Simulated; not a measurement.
Values are calculated unless marked as measured or tabulated.
Es78+, configuration [Ar] 3d3. Code: a radial shooting solver on a logarithmic mesh with Libxc functionals. Model: non-relativistic Kohn-Sham, TPSS, spin-polarised, spherical densities, point nucleus; open shells are filled with parallel spins first (spin-orbit coupling, left out, can overturn this in heavy ions); meta-GGA in the generalised Kohn-Sham scheme; relativity is left out, which matters for an element this heavy.

Unscreened Slater integrals over Kohn-Sham orbitals (cm^-1). They are taken over the spin-up orbitals. Empty in this configuration: 4s.

integral     value
F0(3d,3d)  1647400
F2(3d,3d)   860140
F4(3d,3d)   558550
F0(3d,3p)  1492000
F2(3d,3p)   709290
G1(3d,3p)   711370
G3(3d,3p)   488630
F0(3d,3s)  1434600
G2(3d,3s)   495720
F0(3d,2p)  2061700
F2(3d,2p)   673560
G1(3d,2p)   653780
G3(3d,2p)   379390
F0(3d,4s)   899640
G2(3d,4s)    81113
F0(3p,3p)  1402900
F2(3p,3p)   706060
F0(3p,3s)  1355700
G1(3p,3s)   856180
F0(3p,2p)  1845800
F2(3p,2p)   484910
G0(3p,2p)   188010
G2(3p,2p)   210970
F0(3p,4s)   875350
G1(3p,4s)    93174
F0(3s,3s)  1318000
F0(3s,2p)  1726400
G1(3s,2p)   180840
F0(3s,4s)   863850
G0(3s,4s)    70349
F0(2p,2p)  3745200
F2(2p,2p)  1800800
F0(2p,4s)  1002100
G1(2p,4s)    58382
F0(4s,4s)   712330

Derived for the open shells (J is the average intra-shell exchange parameter used in DFT+U). 3d: Racah B = F2/49 - 5 F4/441 = 11220 cm^-1, C = 35 F4/441 = 44330 cm^-1, C/B = 3.95, F4/F2 = 0.649, J = (F2 + F4)/14 = 101300 cm^-1.

The run behind this took 0.11 s on one thread (processor not recorded).
